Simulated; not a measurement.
C₄H₁₀O, charge -1, doublet, at the geometry of the source list (a state made from the parent by changing its charge; the spin is typed, not shown lowest) (a gas-phase anion, which may not be bound at this level). Base run: PBE0/STO-3G.

Here is a job for the program.
Input:
```yaml
crystal:
  periodic: [false, false, false]
  atoms:
    - {symbol: C, position_ang: [-2.19060000, -0.09530000, 0.21800000]}
    - {symbol: C, position_ang: [-0.85850000, -0.04340000, -0.51960000]}
    - {symbol: C, position_ang: [0.31850000, 0.01870000, 0.44880000]}
    - {symbol: C, position_ang: [1.65600000, 0.07090000, -0.28060000]}
    - {symbol: O, position_ang: [2.69010000, 0.12660000, 0.68120000]}
    - {symbol: H, position_ang: [-2.23690000, -0.97320000, 0.85780000]}
    - {symbol: H, position_ang: [-3.01690000, -0.13920000, -0.48710000]}
    - {symbol: H, position_ang: [-2.31530000, 0.78760000, 0.84010000]}
    - {symbol: H, position_ang: [-0.83720000, 0.83350000, -1.17070000]}
    - {symbol: H, position_ang: [-0.75880000, -0.92780000, -1.15310000]}
    - {symbol: H, position_ang: [0.23690000, 0.90320000, 1.08190000]}
    - {symbol: H, position_ang: [0.31520000, -0.85680000, 1.09950000]}
    - {symbol: H, position_ang: [1.69000000, 0.95740000, -0.93150000]}
    - {symbol: H, position_ang: [1.76920000, -0.82190000, -0.91370000]}
    - {symbol: H, position_ang: [3.53840000, 0.15980000, 0.22900000]}
basis:
  gaussian:
    orbitals: STO-3G
hamiltonian:
  xc: pbe0
total_charge: -1
magnetization: {spin_polarized: true, initial_magnetization: 1}
```

The bond that is stretched is that between atoms 8 and 1. A test that says stable can miss a lower solution.

The base run was repeated with changes; each row names its change, and settings that it needs were set with it.

```json
[
 {"change": "base", "ΔE vs base (eV)": "0.00", "<S^2>": "0.752", "stability test says": "minimum"},
 {"change": "spin_polarized = on; lower_state_search = off", "ΔE vs base (eV)": "0.00", "<S^2>": "0.752", "stability test says": "undecided (no full test)"},
 {"change": "spin_polarized = on; lower_state_search = standard", "ΔE vs base (eV)": "0.00", "<S^2>": "0.752", "stability test says": "minimum"},
 {"change": "bond × 1.25", "ΔE vs base (eV)": "-0.34", "<S^2>": "0.752", "stability test says": "minimum"},
 {"change": "spin_polarized = on; lower_state_search = off; bond × 1.25", "ΔE vs base (eV)": "-0.34", "<S^2>": "0.752", "stability test says": "undecided (no full test)"},
 {"change": "spin_polarized = on; lower_state_search = standard; bond × 1.25", "ΔE vs base (eV)": "-0.34", "<S^2>": "0.752", "stability test says": "minimum"},
 {"change": "bond × 1.5", "ΔE vs base (eV)": "-1.28", "<S^2>": "0.751", "stability test says": "minimum"},
 {"change": "spin_polarized = on; lower_state_search = off; bond × 1.5", "ΔE vs base (eV)": "-1.28", "<S^2>": "0.751", "stability test says": "undecided (no full test)"},
 {"change": "spin_polarized = on; lower_state_search = standard; bond × 1.5", "ΔE vs base (eV)": "-1.28", "<S^2>": "0.751", "stability test says": "minimum"},
 {"change": "bond × 1.8", "ΔE vs base (eV)": "-1.81", "<S^2>": "0.751", "stability test says": "minimum"},
 {"change": "spin_polarized = on; lower_state_search = off; bond × 1.8", "ΔE vs base (eV)": "-1.81", "<S^2>": "0.751", "stability test says": "undecided (no full test)"},
 {"change": "spin_polarized = on; lower_state_search = standard; bond × 1.8", "ΔE vs base (eV)": "-1.81", "<S^2>": "0.751", "stability test says": "minimum"},
 {"change": "bond × 2.2", "ΔE vs base (eV)": "-1.68", "<S^2>": "0.751", "stability test says": "minimum"},
 {"change": "spin_polarized = on; lower_state_search = off; bond × 2.2", "ΔE vs base (eV)": "-1.68", "<S^2>": "0.751", "stability test says": "undecided (no full test)"},
 {"change": "spin_polarized = on; lower_state_search = standard; bond × 2.2", "ΔE vs base (eV)": "-1.68", "<S^2>": "0.751", "stability test says": "minimum"},
 {"change": "bond × 3.0", "ΔE vs base (eV)": "-1.18", "<S^2>": "0.751", "stability test says": "minimum"},
 {"change": "spin_polarized = on; lower_state_search = off; bond × 3.0", "ΔE vs base (eV)": "-1.18", "<S^2>": "0.751", "stability test says": "undecided (no full test)"},
 {"change": "spin_polarized = on; lower_state_search = standard; bond × 3.0", "ΔE vs base (eV)": "-1.18", "<S^2>": "0.751", "stability test says": "minimum"}
]
```

A gas-phase anion may not be bound at this level; its values then depend on the basis.

On stretching, the SCF can end on different states; <S^2> shows the spin contamination of each.
